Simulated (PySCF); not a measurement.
Compound: Cu(NCMe)H, C2H4CuN (singlet state).
Geometry (PBE0-D3(BJ)/def2-SVP, Å), atoms numbered from 1 in this order:
```
atom  x, y, z in Å
Cu1   -0.0113    0.0074   -2.8073
N2    -0.0178   -0.0054   -0.9277
C3    -0.0061   -0.0045    0.2275
C4     0.0063   -0.0047    1.6748
H5     0.2711    0.9952    2.0482
H6     0.7448   -0.7312    2.0439
H7    -0.9872   -0.2783    2.0586
H8     0.0002    0.0214   -4.3180
```

Computed, not measured: PBE0-D3(BJ)/def2-SVP geometry optimisation, gas phase in PySCF 2.14.0.

Q: Which atoms are bound to Cu1, and at what distances?

A: 2 atoms: H8 1.511 Å, N2 1.880 Å. The nearest atom not counted as bound is C3, at 3.03 Å.

Q: What is the shape at Cu1?

A: Linear: angle 179.7°.

Q: What are the other bond lengths?

A: N2–C3 1.155 Å; C3–C4 1.447 Å; C4–H5, C4–H6, C4–H7 1.100 Å.

Q: Give some angles away from the centre.

A: Cu1–N2–C3 179.1°, N2–C3–C4 179.9°.

Q: What are the rotational constants (commonest isotopes, rigid rotor)?

A: A = 156300, B = 1599, C = 1599 MHz: a prolate symmetric top.

Point group: C3v (tolerance 0.08 Å). Charge 0, singlet. Not checked by PBE0-D3(BJ)/def2-SVP frequencies.

Time: 15 s wall. Hardware: an Arm Neoverse V1 with one thread, on a shared host. This is the geometry optimisation.
